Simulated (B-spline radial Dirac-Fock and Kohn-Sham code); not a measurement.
## Core and valence levels of Db⁹⁶⁺

System: dubnium as Db⁹⁶⁺ in the configuration [He] 2s2 2p5 (predicted ground configuration); nuclear rms radius 5.9599 fm (A = 268).

Input of the calculation (task.json; shells as n, l, electrons):

```json
{"items": [{
  "Z": 105,
  "q": 96,
  "cfg": [[1, 0, 2], [2, 0, 2], [2, 1, 5]],
  "A": 268,
  "rrms": 5.9599,
  "do": ["binding"]
}]}
```

Run with: `python xray_run.py task.json out`

These are calculated numbers from an atomic code on a B-spline grid; the model is Dirac-Fock (average of configuration) total-energy differences with a finite nucleus, the Breit interaction including its frequency dependence, and self-energy and vacuum-polarisation corrections. Electron correlation is not included. Energies are counted from the vacuum level.

All terms are in eV, carry their sign (relaxation lowers the binding energy) and add up to the binding energy; ⟨r⟩ is the mean radius of the orbital in the initial state.

| subshell | −ε (Koopmans) | relaxation | Gaunt | retardation | QED | binding energy | ⟨r⟩ (bohr) |
| --- | --- | --- | --- | --- | --- | --- | --- |
| K (1s) | 173899.2 | -29.44 | -763.70 | 58.48 | -417.99 | 172746.6 | 0.011 |
| L1 (2s) | 43012.7 | -3.30 | -96.90 | 6.95 | -79.32 | 42840.2 | 0.045 |
| L2,3 (2p) | 37013.9 | -3.59 | -113.61 | 20.80 | -13.61 | 36903.9 | 0.047 |

For the deepest level, K (1s), the Breit terms make up -0.408 % of the binding energy, QED -0.242 % and orbital relaxation -0.017 %.

Going to the tabulated ground configuration of the next ion removes an electron from L2,3 (2p), computed at 36903.9 eV. NIST lists 34300 ± 400 eV as the ionisation energy of this species (theoretical), -2603.91 eV from the computed value. Where a p, d or f shell is open in either ion the computed value averages over both j values and all terms, while the table refers to the lowest levels; that difference holds spin-orbit splitting (largest in heavy or highly charged ions), term energies where several electrons share open shells, and correlation, and it can reach 10 % or more.
